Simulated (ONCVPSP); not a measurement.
## At: variants of one ONCV potential

Base potential:

- Element: At (Z = 85)
- Generator: ONCVPSP 4.0.1
- Type: optimised norm-conserving Vanderbilt (ONCV)
- Functional: PBE
- Relativity: scalar-relativistic
- Frozen core: [Xe] 4f14 5d10
- Valence charge: 7
- Reference configuration: 6s2 6p4.5 (charge +0.5)
- Partial waves: 6s: rc 1.80 bohr, ncon 3, nbas 6, qcut 3.3 1/bohr, 2 projectors, debl 0.7 Ha; 6p: rc 2.35 bohr, ncon 3, nbas 6, qcut 3.7 1/bohr, 3 projectors, debl 2.3 Ha; d scattering state at 0.44 Ha: rc 2.35 bohr, ncon 5, nbas 8, qcut 3.9 1/bohr, 2 projectors, debl 0.4 Ha
- Local potential: polynomial inside 1.65 bohr (lpopt 5, dvloc0 0 Ha)
- Core correction: none

In the s channel the program set the typed energies aside and used -0.863, 0.250 Ha.

All-electron outer shells of the reference configuration (PBE, scalar-relativistic, ld1.x):

| shell | level (eV) | outermost node (bohr) | outermost maximum (bohr) |
| --- | --- | --- | --- |
| 5p | -121.17 | 0.46 | 0.82 |
| 5d | -43.95 | 0.49 | 0.97 |
| 6s | -23.49 | 0.93 | 1.70 |
| 6p | -10.45 | 1.07 | 2.16 |

Cutoffs, loose and tight: the cutoffs (Ha) at which the residual kinetic energy of the hardest occupied pseudo-wave falls to 1 and 0.1 mHa per electron. They do not see the model core or the augmentation charge, which bear on the density cutoff. Test errors are all-electron minus pseudo excitation energies from the reference, over the configurations 6s2 6p5; 6s2 6p4; 6s2 6p3; 6s1 6p6. A dash means not determined; rows that change the core or the reference have their own tests.

A true bound ghost makes a file unfit for plane-wave use even where its test errors are small: the radial tests pick states by their node count and pass the ghost by.

```tsv
change	outcome	cutoff, loose	cutoff, tight	bound ghosts	GHOST(+) flags above zero	largest test error (meV)
base	generated, projector energies reset by the program	24 Ha	40 Ha	d, s	p, d	-29
d: debl 0.75	generated, projector energies reset by the program	24 Ha	40 Ha	d, s	p, d	-29
fully relativistic	generated, projector energies reset by the program	24 Ha	40 Ha	d5/2, d3/2, s	p3/2, d5/2, p1/2, d3/2	-17
d: rc 2.14	generated, projector energies reset by the program	24 Ha	40 Ha	d, s	p, d	-29
core [Kr] 4d10 4f14, valence charge 25; reference 5s2 5p6 5d10 6s2 6p4.5; waves now 5s+6s: rc 1.45 bohr, ncon 4, nbas 9, qcut 8 1/bohr, 2 projectors; 5p+6p: rc 1.50 bohr, ncon 4, nbas 8, qcut 9.6 1/bohr, 2 projectors; 5d: rc 1.25 bohr, ncon 4, nbas 7, qcut 8.8 1/bohr, 3 projectors, debl 2.9 Ha; f scattering state at 0.07 Ha: rc 1.60 bohr, ncon 4, nbas 8, qcut 6.9 1/bohr, 1 projector; local potential polynomial inside 0.95 bohr (lpopt 5, dvloc0 0 Ha)	generated	29 Ha	35 Ha	none	s	-17
reference 6s2 6p4	generated, projector energies reset by the program	24 Ha	40 Ha	d, s	p, d	-60
s: qcut 3.2	generated, projector energies reset by the program	24 Ha	41 Ha	d, s	p, d	-29
```

Cost: 7 timed runs behind this needed 6.2 to 9.4 s of wall time each (median 6.3 s), on one thread (processor not recorded).
